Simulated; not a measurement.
Values are calculated unless marked as measured or tabulated.
Q: Excited configurations of Cf51+: one electron is placed in a higher orbital outside [Kr] 4d10. The ground configuration is [Kr] 4d10 4f1. Code: a radial shooting solver on a logarithmic mesh with Libxc functionals. Model: scalar-relativistic Kohn-Sham, LDA (Slater exchange, Perdew-Wang correlation), spin-polarised, spherical densities, finite nucleus; open shells are filled with parallel spins first (spin-orbit coupling, left out, can overturn this in heavy ions); Fermi nuclear charge, rms radius 5.84 fm (estimated from 0.836 A^(1/3) + 0.57 fm). Excitation = E - E(ground); binding = E(ion) - E, where the ion is the core of charge +52; n* = 52/sqrt(2 binding) in atomic units. These energies are relativistic, and a one-electron ion of charge +52 with no core already has n* below n in this formula (scalar-relativistic equation, point nucleus: 5s 4.936, 5d 4.982, 5f 4.990, 6s 5.934, 6p 5.961, 6f 5.988, 7p 6.960, 7d 6.979). The quantum defect is therefore taken as that value minus n*, so that it holds no relativistic shift of the bare ion.

outer orbital  excitation (eV)  binding (eV)     n*  quantum defect  eigenvalue (eV)  <r> (bohr)
5s                      538.29        2240.0  4.053           0.884          -2219.2      0.4795
5d                      932.66        1845.7  4.465           0.517          -1827.0      0.5248
5f                      1097.8        1680.5  4.679           0.311          -1660.7      0.5180
6s                      1342.6        1435.7  5.062           0.872          -1424.0      0.7442
6p                      1451.0        1327.3  5.265           0.696          -1316.3      0.7866
7p                      1842.0        936.35  6.268           0.691          -928.87       1.120
7d                      1902.1        876.20  6.480           0.499          -868.89       1.159

Estimate the row for 6f.

A: excitation (eV) 1639.4; binding (eV) 1138.9; n* 5.683; quantum defect 0.305; eigenvalue (eV) -1127.8; <r> (bohr) 0.8196. The Delta-SCF ionisation energy is 2778.3 eV (NIST Atomic Spectra Database: 2750 eV, theoretical). Self-interaction in the functional shifts the binding energies and quantum defects, so they are the method's values and not measured ones. Open shells are spherical and high-spin; term and fine-structure splittings are not resolved. Spin-orbit splitting is averaged out at the scalar-relativistic level.

Time and hardware: 10 timed runs behind this took 0.18 to 0.19 s of wall time each (median 0.18 s), on one thread (processor not recorded).
